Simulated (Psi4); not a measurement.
C$_{2}$H$_{3}$FSi (SMILES C#C[SiH2]F), singlet, at a GFN2-xTB geometry.

Here is a job for Psi4.
```
memory 2 GB

molecule {
0 1
  Si   -0.76748994   -0.25959108    0.05080117
  F    -1.08226501    1.14490314   -0.67105726
  C     1.06126978   -0.35824159    0.28228306
  C     2.25152549   -0.42756164    0.43545721
  H    -1.23229576   -1.27933807   -0.87750068
  H    -1.45343439   -0.19304594    1.33248937
  H     3.29420281   -0.48264978    0.56686868
}

set basis def2-svp
set freeze_core true

energy('qcisd(t)')
print_variables()
```

Question: What does this run give for the MP2 correlation energy, total energy, number of basis functions, nuclear repulsion energy?

Answer: 
The MP2 correlation energy is -0.5266 Eh and the total energy is -466.1968 Eh. The number of basis functions comes out as 75. The nuclear repulsion energy comes out as 139.3305 Eh.
